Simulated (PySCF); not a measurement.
# Dipole response of Pu⁷⁵⁺ (plutonium, charge +75)

[Ar] 3d1, 2D determinant. All numbers are calculated (PySCF 2.14, the spin-free X2C one-electron Hamiltonian (Gaussian nucleus), in an even-tempered Gaussian basis (17 s from 25 bohr⁻², ratio 2.5; 13 p from 33 bohr⁻², ratio 2.5; 7 d from 33 bohr⁻², ratio 2.5; 4 f from 110 bohr⁻², ratio 2.7; 3 g from 170 bohr⁻², ratio 2.7)). Coupled (time-dependent) response in atomic units; α is the mean over directions.

```
method  mean α (bohr³)                  α xx, yy, zz  C₆ (like pair)      S(−4)
   UHF        0.001072  0.001033, 0.001033, 0.001150       3.845e-05  8.012e-07
  PBE0        0.001070  0.001031, 0.001031, 0.001147       3.835e-05  7.965e-07
```

S(−4) is the Cauchy moment in α(ω) = α(0) + S(−4) ω² + …

Spin-orbit coupling is absent.

α(iu) at PBE0:

```json
{"u (hartree)": "0", "α(iu) (bohr³)": "0.001069"}
{"u (hartree)": "4.00", "α(iu) (bohr³)": "0.001057"}
{"u (hartree)": "8.00", "α(iu) (bohr³)": "0.001021"}
{"u (hartree)": "16.0", "α(iu) (bohr³)": "0.0009026"}
{"u (hartree)": "24.0", "α(iu) (bohr³)": "0.0007635"}
{"u (hartree)": "32.0", "α(iu) (bohr³)": "0.0006370"}
{"u (hartree)": "40.0", "α(iu) (bohr³)": "0.0005344"}
{"u (hartree)": "60.0", "α(iu) (bohr³)": "0.0003682"}
{"u (hartree)": "80.0", "α(iu) (bohr³)": "0.0002789"}
{"u (hartree)": "120", "α(iu) (bohr³)": "0.0001899"}
{"u (hartree)": "200", "α(iu) (bohr³)": "0.0001148"}
```

For an ion, C₆ is the dispersion term alone; charge-induced terms of lower order in 1/R come first.

The components differ because the open shell of this determinant is not spherical; for a pure term their mean is the scalar polarisability.

Spin-orbit coupling, absent here, splits the open shell strongly.
